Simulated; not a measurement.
Reactions of CH5BGeO, SMILES `[BH2][GeH2][CH]=O`.

Calculated with an electronic-structure code (gas phase, PBE0-D4/def2-TZVP geometries, no zero-point term in ΔE). CCSD(T)/CBS adds triple-zeta CCSD(T) − MP2 to the extrapolated MP2 energy (def2 sets, frozen cores). This one scheme is used for every species. For Ga, Ge, Se outer-core shells are correlated without core-valence functions, which leaves a few kJ/mol of doubt a bond. Scalar relativity is left out up to krypton. Each species was taken in one conformer, which may not be the lowest.

```
                                                                  reaction  MP2/CBS(def2) (kJ/mol)  CCSD(T)/CBS(def2) (kJ/mol)
                      `[BH2][GeH2][CH]=O` + HCl → `O=[CH][GeH2][Cl]` + BH₃                     -82                         -74
               `[BH2][GeH2][CH]=O` + `CC(N)O` → `BNC(C)O` + `O=[CH][GeH3]`                    -165                        -161
           `[BH2][GeH2][CH]=O` + `B[SiH2]C` → `O=[CH][GeH3]` + `BB[SiH2]C`                     -21                         -22
                    `[BH2][GeH2][CH]=O` + H₂Se → `O=[CH][GeH2][SeH]` + BH₃                     -75                         -64
`[BH2][GeH2][CH]=O` + `[SiH3][GaH2]` → `[BH2][GaH][SiH3]` + `O=[CH][GeH3]`                      -2                          -2
                   `[BH2][GeH2][CH]=O` + CH₃OH → `[BH2][GeH2][O]C` + `C=O`                     -48                         -44
                    `[BH2][GeH2][CH]=O` + PH₃ → `[BH2][GeH2][PH2]` + `C=O`                     -53                         -48
                      `[BH2][GeH2][CH]=O` + H–F → `[BH2][GeH2][F]` + `C=O`                     -71                         -71
                              `[BH2][GeH2][CH]=O` → `[BH2][GeH]1[CH2][O]1`                      -9                           3
                                 `[BH2][GeH2][CH]=O` → `B1[CH2][GeH2][O]1`                    -334                        -313
```

Largest T1 diagnostic: 0.018, for `[BH2][GeH]1[CH2][O]1`.

Wall-clock times of runs on species here (2 to 13 atoms): PBE0-D4/def2-TZVP relaxation (22 runs), 0.65 s to 3.4 min each; PBE0-D4/def2-TZVP vibrational analysis (19 runs), 1.2 s to 3.5 min each. They ran on 2 to 4 threads of various AMD EPYC, Arm Neoverse and Intel Xeon processors (where recorded). Some hosts were shared with other jobs. The program was a development build.
